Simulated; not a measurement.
The actinium ion Ac3+, 86 electrons, occupied as [Rn].

Calculated with a radial shooting solver on a logarithmic mesh with Libxc functionals: Dirac Kohn-Sham, PBEsol, spin-unpolarised, spherical densities, point nucleus.

Energy parts (eV):
total: -701463.95
kinetic: 846020.04
electron-nucleus: -1797103.61
Hartree: 261685.99
exchange-correlation: -12066.36

Orbitals (lengths in bohr, moments of r in powers of bohr; <r^-3> diverges for s and p1/2):
[
 {"orbital": "1s1/2", "occ.": "2", "eigenvalue (eV)": "-106878.3", "<r^-3>": "-"},
 {"orbital": "2s1/2", "occ.": "2", "eigenvalue (eV)": "-19727.10", "<r^-3>": "-"},
 {"orbital": "2p1/2", "occ.": "2", "eigenvalue (eV)": "-18999.55", "<r^-3>": "-"},
 {"orbital": "2p3/2", "occ.": "4", "eigenvalue (eV)": "-15749.82", "<r^-3>": "31320"},
 {"orbital": "3s1/2", "occ.": "2", "eigenvalue (eV)": "-4934.358", "<r^-3>": "-"},
 {"orbital": "3p1/2", "occ.": "2", "eigenvalue (eV)": "-4604.793", "<r^-3>": "-"},
 {"orbital": "3p3/2", "occ.": "4", "eigenvalue (eV)": "-3862.768", "<r^-3>": "7655"},
 {"orbital": "3d3/2", "occ.": "4", "eigenvalue (eV)": "-3335.738", "<r^-3>": "1357"},
 {"orbital": "3d5/2", "occ.": "6", "eigenvalue (eV)": "-3182.696", "<r^-3>": "1064"},
 {"orbital": "4s1/2", "occ.": "2", "eigenvalue (eV)": "-1241.841", "<r^-3>": "-"},
 {"orbital": "4p1/2", "occ.": "2", "eigenvalue (eV)": "-1095.142", "<r^-3>": "-"},
 {"orbital": "4p3/2", "occ.": "4", "eigenvalue (eV)": "-904.9605", "<r^-3>": "1979"},
 {"orbital": "4d3/2", "occ.": "4", "eigenvalue (eV)": "-669.7972", "<r^-3>": "326.3"},
 {"orbital": "4d5/2", "occ.": "6", "eigenvalue (eV)": "-634.5572", "<r^-3>": "249.2"},
 {"orbital": "4f5/2", "occ.": "6", "eigenvalue (eV)": "-326.2931", "<r^-3>": "59.82"},
 {"orbital": "4f7/2", "occ.": "8", "eigenvalue (eV)": "-317.4167", "<r^-3>": "56.22"},
 {"orbital": "5s1/2", "occ.": "2", "eigenvalue (eV)": "-283.4548", "<r^-3>": "-"},
 {"orbital": "5p1/2", "occ.": "2", "eigenvalue (eV)": "-228.2551", "<r^-3>": "-"},
 {"orbital": "5p3/2", "occ.": "4", "eigenvalue (eV)": "-185.4733", "<r^-3>": "443.0"},
 {"orbital": "5d3/2", "occ.": "4", "eigenvalue (eV)": "-105.1971", "<r^-3>": "58.36"},
 {"orbital": "5d5/2", "occ.": "6", "eigenvalue (eV)": "-99.0060", "<r^-3>": "43.96"},
 {"orbital": "5f5/2", "occ.": "0", "eigenvalue (eV)": "-21.1137", "<r^-3>": "3.752"},
 {"orbital": "5f7/2", "occ.": "0", "eigenvalue (eV)": "-20.5929", "<r^-3>": "3.439"},
 {"orbital": "6s1/2", "occ.": "2", "eigenvalue (eV)": "-61.9639", "<r^-3>": "-"},
 {"orbital": "6p1/2", "occ.": "2", "eigenvalue (eV)": "-46.4467", "<r^-3>": "-"},
 {"orbital": "6p3/2", "occ.": "4", "eigenvalue (eV)": "-39.3651", "<r^-3>": "72.12"},
 {"orbital": "6d3/2", "occ.": "0", "eigenvalue (eV)": "-21.2196", "<r^-3>": "6.429"},
 {"orbital": "6d5/2", "occ.": "0", "eigenvalue (eV)": "-20.5392", "<r^-3>": "4.870"},
 {"orbital": "7s1/2", "occ.": "0", "eigenvalue (eV)": "-20.2181", "<r^-3>": "-"},
 {"orbital": "7p1/2", "occ.": "0", "eigenvalue (eV)": "-16.0489", "<r^-3>": "-"}
]

The highest occupied level is 6p3/2 at -39.365 eV. For comparison, the ionisation energy in NIST's Atomic Spectra Database is 45 eV (semi-empirical). In exact Kohn-Sham theory the highest level is minus the ionisation energy, but local and semilocal functionals leave it too shallow, through self-interaction and a potential that decays too fast; potentials with the right tail come closer.

The run behind this took 0.29 s on one thread of Arm Neoverse N1. The host was shared with other jobs.
